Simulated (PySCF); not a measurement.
An element was calculated at PBE0 (PySCF 2.14, spin-free X2C, a double-zeta basis, no spin-orbit coupling), in the ground configurations that NIST lists.

| Item | Value |
| --- | --- |
| first ionisation energy | 4.172 eV |
| second ionisation energy | 14.303 eV |
| third ionisation energy | 21.643 eV |

Q: Which element is it?

A: Lawrencium (Lr, Z = 103), in cc-pVDZ-X2C. NIST lists 4.96 ± 0.05, 14.54 ± 0.04, 21.8 ± 0.04 eV for these ionisation energies.
